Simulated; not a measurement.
Molecular dynamics of H5NO3Si

Input:

```yaml
crystal:
  periodic: [false, false, false]
  atoms:
    - { symbol: Si, position_ang: [-0.528603, -0.184519, -0.024859] }
    - { symbol: "N", position_ang: [1.339114, 0.02493, -0.332557] }
    - { symbol: O, position_ang: [-0.609078, -0.635895, -1.559199] }
    - { symbol: H, position_ang: [0.771624, -0.361865, -1.345964] }
    - { symbol: O, position_ang: [-1.21118, 1.250601, 0.504622] }
    - { symbol: O, position_ang: [-0.671373, -1.255439, 1.240585] }
    - { symbol: H, position_ang: [1.983675, -0.631956, 0.125853] }
    - { symbol: H, position_ang: [1.75364, 0.965164, -0.350861] }
    - { symbol: H, position_ang: [-1.608712, 1.751432, -0.23029] }
    - { symbol: H, position_ang: [-1.218905, -0.922456, 1.972668] }
basis:
  gaussian: { orbitals: def2-SVP }
hamiltonian:
  xc: pbe
  dispersion: d4
md:
  timestep: 0.5
  n_steps: 200
  ensemble: nve
  temperature: 300.0
  initial_velocities: maxwell_boltzmann
  seed: 9601
```

Run as:

```bash
$ dft run input.yaml --threads 2 --pin off --max-ram 3072MiB --backend cpu --events-out ev --progress --plain --runs-dir out
```

It starts at the highest image of a converged band, a first-order saddle point between two minima.

Output, in part (step lines, the closing report, with atoms numbered from 0):

```
md step     0: t =     0.00 fs  T =   300.0 K  F+E_penalty+E_count = -15572.74850192 eV  E_kin = 0.310224 eV  conserved = -15572.43827792 eV  (29 SCF iters)
md step     1: t =     0.50 fs  T =   292.4 K  F+E_penalty+E_count = -15572.74041153 eV  E_kin = 0.302363 eV  conserved = -15572.43804879 eV  (30 SCF iters)
md step     2: t =     1.00 fs  T =   272.4 K  F+E_penalty+E_count = -15572.71925128 eV  E_kin = 0.281677 eV  conserved = -15572.43757439 eV  (30 SCF iters)
md step     3: t =     1.50 fs  T =   246.8 K  F+E_penalty+E_count = -15572.69226288 eV  E_kin = 0.255201 eV  conserved = -15572.43706226 eV  (30 SCF iters)
md step     4: t =     2.00 fs  T =   223.1 K  F+E_penalty+E_count = -15572.66739477 eV  E_kin = 0.230696 eV  conserved = -15572.43669922 eV  (30 SCF iters)
md step     5: t =     2.50 fs  T =   206.7 K  F+E_penalty+E_count = -15572.65035361 eV  E_kin = 0.213763 eV  conserved = -15572.43659106 eV  (30 SCF iters)
md step     6: t =     3.00 fs  T =   199.4 K  F+E_penalty+E_count = -15572.64289774 eV  E_kin = 0.206158 eV  conserved = -15572.43673969 eV  (31 SCF iters)
md step     7: t =     3.50 fs  T =   198.9 K  F+E_penalty+E_count = -15572.64275475 eV  E_kin = 0.205692 eV  conserved = -15572.43706270 eV  (30 SCF iters)
[... lines left out ...]
Total energy: -15573.40939629 eV, -572.3122392775 hartree
Atom 0 at    -0.417466    -0.176767     0.057773 Å, force     0.315326     0.248773    -1.866992 eV/Å
Atom 1 at     1.221641     0.233951     0.102492 Å, force     2.442446    -1.755616     0.615149 eV/Å
Atom 2 at    -1.011068    -0.722171    -1.451280 Å, force    -0.864114    -2.606402     2.876434 eV/Å
Atom 3 at    -0.756981    -0.071456    -2.044096 Å, force     0.777356     2.370603    -2.481567 eV/Å
Atom 4 at    -0.950979     1.393557     0.102087 Å, force     0.098338     0.395119     0.993365 eV/Å
Atom 5 at    -0.503779    -1.476644     1.075985 Å, force    -1.245642    -0.492782     0.565338 eV/Å
Atom 6 at     1.968236    -0.486676     0.326861 Å, force    -1.212383     0.953455    -0.313693 eV/Å
Atom 7 at     1.667153     1.108207    -0.147184 Å, force    -0.284847     0.358813    -0.039759 eV/Å
Atom 8 at    -1.781236     1.825007    -0.088165 Å, force    -0.776707    -0.194203    -0.161507 eV/Å
Atom 9 at    -1.289567    -2.083924     1.064985 Å, force     0.750227     0.722238    -0.186768 eV/Å
Dipole moment:    -0.173469     0.173839    -0.076350 e Å
```

The steps, from the saved trajectory:

```
time (fs)  T (K)  potential energy less start (eV)  conserved less start (meV/atom)
        0    300                             0.000                             0.00
        3    199                             0.106                             0.15
        6    144                             0.162                             0.09
        9    126                             0.180                             0.05
       12    132                             0.176                             0.18
       15    329                            -0.029                             0.07
       18    532                            -0.239                             0.04
       21    778                            -0.495                            -0.05
       24    815                            -0.531                             0.13
       27    943                            -0.666                            -0.10
       30    959                            -0.682                            -0.13
       33    894                            -0.612                             0.18
       36   1008                            -0.732                            -0.03
       39   1147                            -0.878                            -0.18
       42   1106                            -0.832                             0.18
       45   1206                            -0.937                            -0.08
       48   1140                            -0.871                            -0.22
       51    792                            -0.507                             0.21
       54    745                            -0.461                            -0.07
       57    759                            -0.477                            -0.21
       60    647                            -0.356                             0.22
       63    779                            -0.497                            -0.12
       66    752                            -0.470                            -0.25
       69    492                            -0.196                             0.21
       72    486                            -0.192                             0.08
       75    682                            -0.397                            -0.18
       78    774                            -0.488                             0.15
       81    990                            -0.713                             0.04
       84    992                            -0.717                            -0.16
       87    732                            -0.445                             0.19
       90    812                            -0.529                             0.03
       93   1006                            -0.732                            -0.19
       96    960                            -0.681                             0.18
       99   1044                            -0.770                            -0.07
```

All steps were run. The conserved energy stayed within 0.35 meV per atom of its start (net change 0.26 meV per atom), so the integration is sound. The kinetic energy rose, since the run started high on the potential surface and went downhill. A run of 0.1 ps of so small a system gives no equilibrium averages. The orbitals stay closed-shell, which can raise the energy where a bond breaks towards radicals; this wasn't checked here.

Between its relaxed ends the band would form N2–H4 and break O3–H4. These pairs go: N2–H4 1.22 → 2.94 Å, O3–H4 1.42 → 0.92 Å. In the last frame they stand as before the step (other bonds may differ from the relaxed reactants and products). It ends as one piece, H5NO3Si. Pairs count as bonded within 1.25 times the sum of covalent radii (0.12 Å more for H–H).

Last frame:

```xyz
10
Properties=species:S:1:pos:R:3
Si -0.417 -0.177 0.058
N 1.222 0.234 0.102
O -1.011 -0.722 -1.451
H -0.757 -0.071 -2.044
O -0.951 1.394 0.102
O -0.504 -1.477 1.076
H 1.968 -0.487 0.327
H 1.667 1.108 -0.147
H -1.781 1.825 -0.088
H -1.290 -2.084 1.065
```

Time of the run: 2.7 min on 2 threads of Intel(R) Xeon(R) 6985P-C CPU @ 2.30GHz (Granite Rapids) (shared host), peak memory 0.16 GiB.
